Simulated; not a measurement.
Reaction (formal exchange of groups at the Si–O bond): `O[SiH2][SiH](O)[SiH3]` + `CC(O)(F)S` → `O[SiH2][SiH]([SiH3])S` + `CC(O)(O)F`

Program: an electronic-structure code. Geometries: PBE0-D4/def2-TZVP. ΔE: electronic, gas phase. CCSD(T)/CBS is the MP2 limit (def2-TZVPP, def2-QZVPP) plus CCSD(T) − MP2 in def2-TZVPP, frozen cores. DFT in def2-TZVPP. B3LYP here is the variant with VWN-RPA as its local correlation; programs differ in this. Each species was taken in one conformer, which may not be the lowest.

(1) Is it downhill or uphill in electronic energy at CCSD(T)/CBS, and by how much? (An estimate is asked.)

(2) What do these levels give: B3LYP-D4, ωB97X-V, SCS-MP2/def2-TZVPP, CCSD/def2-TZVPP, MP2/CBS(def2), CCSD/CBS(def2)? (Estimate.)

Largest T1 diagnostic among the species: 0.013.

Answers

(1) Computed: Downhill: ΔE = -2.2 kcal/mol.

(2) Computed: B3LYP-D4 -2.0, ωB97X-V -3.1, SCS-MP2/def2-TZVPP -1.9, CCSD/def2-TZVPP -3.1, MP2/CBS(def2) -1.8, CCSD/CBS(def2) -2.3 kcal/mol.

From PBE to PBE0 (25 % exact exchange), in def2-TZVPP and without D4, ΔE moves by −1.3 kcal/mol. In def2-TZVPP, CCSD(T) changes the Hartree–Fock value by +1.0 kcal/mol (the triples alone add +0.1 kcal/mol) and MP2 changes it by +1.4 kcal/mol.

Wall times of runs on species here (10 to 13 atoms): PBE0-D4/def2-TZVPP single point (4 runs), 1.6 to 6 s each; CCSD(T)/def2-TZVPP single point (4 runs), 90 s to 16 min each. They ran on 4 threads of Arm Neoverse V1 or Arm Neoverse V2. The hosts were shared, so the times are rough. The program was a development build.
